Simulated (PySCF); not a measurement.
Structure problem from calculated spectra and properties.

Formula: C2H9BSe.

| Item | Value |
| --- | --- |
| 13C NMR | chemical shifts (computed TMS as zero) by class: 26.3 (2 C) ppm [GIAO KT2/pcSseg-1] |
| Rotational structure | rotational constants A, B, C: 4.932, 4.619, 3.339 GHz [PBE0-D3(BJ)/def2-SVP] |
| Polarisability | 73.2 au [wB97X-D/def2-SVPD] |
| Couplings | largest of the computed one-bond spin–spin couplings (means over like bonds): 13C–1H +150.8 (×6), 11B–1H +123.3 (×3) Hz [B3LYP/pcJ-1 (pcSseg-1 on Se), spin–dipole term left out for some pairs] |
| XPS | B1s 193.6, C1s 291.5 (×2) eV [ΔSCF SCAN, pcX-2 on the ionised atom, pcseg-1 elsewhere, spin-free X2C] |
| UV, first state | lowest singlet excitation: 6.31 eV (197 nm, f = 0.013) [TDDFT wB97X-D/def2-SVPD] |

Gas-phase values; electronic properties from PySCF, density fitting. Levels stand in brackets. Geometry: PBE0-D3(BJ)/def2-SVP; no solvent, vibrations or thermal averaging. Relativistic effects, spin–orbit coupling among them, are left out (core-ionisation runs apart) although an element past zinc is present. NMR classes are plain means over equivalent atoms (diastereotopic ones count apart unless rotation or inversion swaps them), as if these changed places fast.

Question: What is the compound? Reason from the data.

Answer: 2 carbons fall into 1 class: carbon bonded to Se and 3 H (26.3 ppm, 2 C). The couplings run between: +150.8 Hz, carbon bonded to Se and 3 H and its hydrogen (with 5 like pairs); +123.3 Hz, boron bonded to Se and 3 H and its hydrogen (with 2 like pairs). The core levels belong to: B1s 193.6 eV, boron bonded to Se and 3 H; C1s 291.5 eV, carbon bonded to Se and 3 H. No core level of Se was computed. The optimised geometry has point group Cs and is an asymmetric top. Structure: B(SeMe2)H3, `[H]B([H])([H])<-[Se](C)C`. The assignments are read from this structure; whether some other isomer fits the data as well wasn't checked. NMR values of atoms bound to Se lack the spin–orbit term that these neighbours bring.

Run times: 5 timed runs behind this (inputs of 13 atoms) took 23 s to 1.7 min of wall time each (median 55 s), on one thread of AMD EPYC. Of these: KT2/pcSseg-1 NMR shielding, 39 s; TDDFT wB97X-D/def2-SVPD, 55 s; PBE0-D3(BJ)/def2-SVP geometry optimisation, 1.7 min. Each time covers all that its run computed. The hosts were shared with other jobs, which can slow a run.
